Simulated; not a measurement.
Valence configurations of At. Calculated with a radial shooting solver on a logarithmic mesh with Libxc functionals: Dirac Kohn-Sham, PBE, spin-unpolarised, spherical densities, finite nucleus; open shells fill j = l - 1/2 first; Fermi nuclear charge, rms radius 5.5391 fm. Energies are relative to [Hg] 6p5; eigenvalues in eV.

valence                     E (eV)  e(4f5/2)  e(4f7/2)  e(5d3/2)  e(5d5/2)  e(6p1/2)
[Hg] 6p5                     0.000   -196.97   -190.48   -41.448   -37.538    -8.708
[Xe] 4f14 5d10 6s1 6p6      13.465   -198.91   -192.42   -43.222   -39.288    -9.573
[Xe] 4f13 5d10 6s2 6p6      194.92   -218.69   -212.02   -48.542   -44.276   -10.204
[Xe] 4f14 5d9 6s2 6p6       33.613   -203.62   -197.12   -46.268   -42.211   -10.109
[Xe] 4f13.5 5d10 6s2 6p5.5  94.893   -207.76   -201.18   -44.972   -40.885    -9.457
[Xe] 4f14 5d9.5 6s2 6p5.5   16.345   -200.29   -193.80   -43.867   -39.884    -9.414

NIST lists [Hg] 6p5 as the ground configuration; this level of theory agrees among the configurations tried. The energies are those of spherical spin-averaged densities, not of single terms.

Run times: 6 timed runs behind this needed 0.24 s of wall time each, on one thread (processor not recorded).
